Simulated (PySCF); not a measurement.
## A survey of ²⁹Si NMR shifts

- σ from GIAO-PBE0/pcSseg-1
- geometry: GFN2-xTB
- code: PySCF
- averaged over atoms made equivalent by symmetry, fast rotation or ring inversion, relativity neglected, a single conformation, no solvent model

Shieldings were converted by a linear fit to measured shifts: ²⁹Si (scatter 8.9 ppm rms, 25.8 ppm with the 6 outliers that the fit left out vs TMS, solution or neat liquid). Occasional misses reach two or three times the rms, and more in compound classes unlike the fitted ones.

Task: Give the ²⁹Si shifts of `[SiH3]Cc1nc2ccccc2s1`, `C[SiH2][Si](F)(F)P`, `CC(=O)[C@@H]1OC[Si@H](N)N[SiH2]1`, `CCO[Si@H](O)[SiH2][SiH2]F`, `N#C[SiH2]/C=C(\F)[SiH3]`, `O[SiH2][C@H](O[SiH3])[SiH2]CF`.

Result: 
| compound | environment | δ (ppm) |
| --- | --- | --- |
| [SiH3]Cc1nc2ccccc2s1 | silicon bonded to C, 3 H | -56.9 |
| [CH3:1][SiH2:2][Si:3]([F:4])([F:5])[PH2:6] | Si3: silicon bonded to 2 F, P, Si | 35.8 |
| [CH3:1][SiH2:2][Si:3]([F:4])([F:5])[PH2:6] | Si2: silicon bonded to C, Si, 2 H | -71.8 |
| [CH3:1][C:2](=[O:3])[C@@H:4]1[O:5][CH2:6][Si@H:7]([NH2:8])[NH:9][SiH2:10]1 | Si7: silicon bonded to C, 2 N, H, in a 6-membered ring | -34.7 |
| [CH3:1][C:2](=[O:3])[C@@H:4]1[O:5][CH2:6][Si@H:7]([NH2:8])[NH:9][SiH2:10]1 | Si10: silicon bonded to C, N, 2 H, in a 6-membered ring | -37.5 |
| [CH3:1][CH2:2][O:3][Si@H:4]([OH:5])[SiH2:6][SiH2:7][F:8] | Si7: silicon bonded to F, Si, 2 H | 10.6 |
| [CH3:1][CH2:2][O:3][Si@H:4]([OH:5])[SiH2:6][SiH2:7][F:8] | Si4: silicon bonded to 2 O, Si, H | -21.3 |
| [CH3:1][CH2:2][O:3][Si@H:4]([OH:5])[SiH2:6][SiH2:7][F:8] | Si6: silicon bonded to 2 Si, 2 H | -113.9 |
| [N:1]#[C:2][SiH2:3]/[CH:4]=[C:5](\[F:6])[SiH3:7] | Si7: silicon bonded to C, 3 H | -71.2 |
| [N:1]#[C:2][SiH2:3]/[CH:4]=[C:5](\[F:6])[SiH3:7] | Si3: silicon bonded to 2 C, 2 H | -76.6 |
| [OH:1][SiH2:2][C@H:3]([O:4][SiH3:5])[SiH2:6][CH2:7][F:8] | Si2: silicon bonded to C, O, 2 H | -31.4 |
| [OH:1][SiH2:2][C@H:3]([O:4][SiH3:5])[SiH2:6][CH2:7][F:8] | Si5: silicon bonded to O, 3 H | -36.4 |
| [OH:1][SiH2:2][C@H:3]([O:4][SiH3:5])[SiH2:6][CH2:7][F:8] | Si6: silicon bonded to 2 C, 2 H | -48.2 |

Task: Order these by ²⁹Si shift, lowest first.
A. C[SiH2]/C=C(\Cl)C(=O)OC=O
B. C#C/C=C(/C)[Si](F)(F)F
C. CNC(=O)[C@H]1CC[SiH2]1

Result: B (-63.4 ppm, silicon bonded to C, 3 F), A (-51.1 ppm, silicon bonded to 2 C, 2 H), C (-26.8 ppm, silicon bonded to 2 C, 2 H, in a 4-membered ring).

Cost: 9 timed runs behind this (PBE0/pcSseg-1 NMR shielding; inputs of 13 to 22 atoms) took 17 s to 1.8 min of wall time each (median 74 s), on one thread of various Arm Neoverse and Intel Xeon processors (where recorded). Some hosts were shared with other jobs, which can slow a run.
